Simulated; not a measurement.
Species: GeCl2, charge 0, multiplicity 3. SMILES: [Cl][Ge][Cl]
Geometry: optimised at B3LYP-D3(BJ)/def2-TZVP.

Property: vertical electron affinity (to the doublet state of charge -1; a negative value means that the extra electron is unbound and the number depends on the basis; each state is the SCF solution reached for its spin), in eV. Correlated levels leave the core frozen; radicals and triplets are spin-unrestricted; no spin-orbit term is included. The frozen core is the preceding noble-gas configuration, with the filled d and f shells of earlier blocks. No relativistic terms. Anions need diffuse functions: plain sets have none, and the def2-D sets add few, on some elements no p functions. CBS marks a two-point X^-3 extrapolation of the correlation energy; Hartree-Fock from the larger set. The bracket is a focal-point correction in the basis named.

| level | program | vertical electron affinity (eV) |
|---|---|---|
| r2SCAN/def2-TZVPD | unnamed code | (withheld) |
| B3LYP/def2-TZVPD | unnamed code | 3.70 |
| CAM-B3LYP/def2-TZVPD | unnamed code | (withheld) |
| wB97M-V/def2-TZVPD | unnamed code | 3.66 |
| MP2/def2-SVPD | unnamed code | 3.25 |
| CCSD/def2-SVPD | unnamed code | 3.29 |
| RI-MP2/CBS(def2-TZVPPD,def2-QZVPPD)+[CCSD(T)-MP2]/def2-TZVPPD | unnamed code | 3.58 |

### Question
Fill in the missing entries.

### Answer

- r2SCAN/def2-TZVPD, vertical electron affinity (eV): 3.51
- CAM-B3LYP/def2-TZVPD, vertical electron affinity (eV): 3.75
